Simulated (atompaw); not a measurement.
**Scattering properties, PAW (atompaw) potential for strontium**

strontium (Sr), PAW, made with atompaw 4.2.0.5 (PBE, scalar-relativistic). Core [Kr], reference 4d0 5s1 5p0 (charge +1). Waves: 5s (bound): rc 3.00 bohr; 5s channel at 1.95 Ry: rc 3.00 bohr; 5p (bound, empty): rc 3.00 bohr; 5p channel at 3.55 Ry: rc 3.00 bohr; 4d (bound, empty): rc 3.00 bohr; 4d channel at 2.35 Ry: rc 3.00 bohr. Local part: bessel scheme, radius 2.20 bohr. Core correction: smooth core density matched at 1.60 bohr. Augmentation charge: besselshape compensation charge, radius 2.45 bohr; PAW radius 3.00 bohr; waves and projectors: custom polynom gramschmidtortho.

The phase is arctan(r·u′/u) with u = r·R(r), unwrapped; energies in Ry, scanned from -3 to 5 Ry. A pole is an energy at which the radial function vanishes at the test radius. The pseudo phase is shifted by a multiple of π to meet the all-electron one at the reference energy, and phase errors are pseudo minus all-electron; the curves can meet again beyond the range given. Levels narrower than the energy grid can be missing from the lists of poles.

```tsv
channel	radius (bohr)	reference energy (Ry)	poles, all-electron	poles, pseudo	unbroken range about the reference energy with phases within 0.05 rad	phase error 1 Ry above the reference energy (rad)
s	3.00	-0.61	1.87	1.87	below 4.3	-0.001
p	3.00	-0.40	-2.01, 2.89	-1.51, 2.90	-1.3 to 0.4	+0.050
d	3.00	-0.50	0.14, 4.78	0.15	the whole range	+0.006
```

Note: ghost states, extra bound levels that the all-electron valence spectrum of the same l lacks: s at -59.4 eV, p at -21.8 eV. A true bound ghost makes a file unfit for plane-wave use.

Phases in the d channel:

```
E (Ry)  all-electron  pseudo
 -3.00         1.356   1.359
 -2.52         1.329   1.332
 -2.04         1.289   1.292
 -1.56         1.216   1.221
 -1.08         1.032   1.037
 -0.60        -0.143  -0.141
 -0.12        -1.427  -1.424
  0.36        -1.647  -1.642
  0.84        -1.777  -1.770
  1.32        -1.944  -1.935
  1.80        -2.372  -2.360
  2.28        -3.685  -3.684
  2.76        -4.330  -4.326
  3.24        -4.519  -4.512
  3.72        -4.609  -4.598
  4.20        -4.664  -4.649
  4.68        -4.705  -4.685
```

Cost: the atompaw run behind this took 7.8 s of wall time on one thread (processor not recorded).
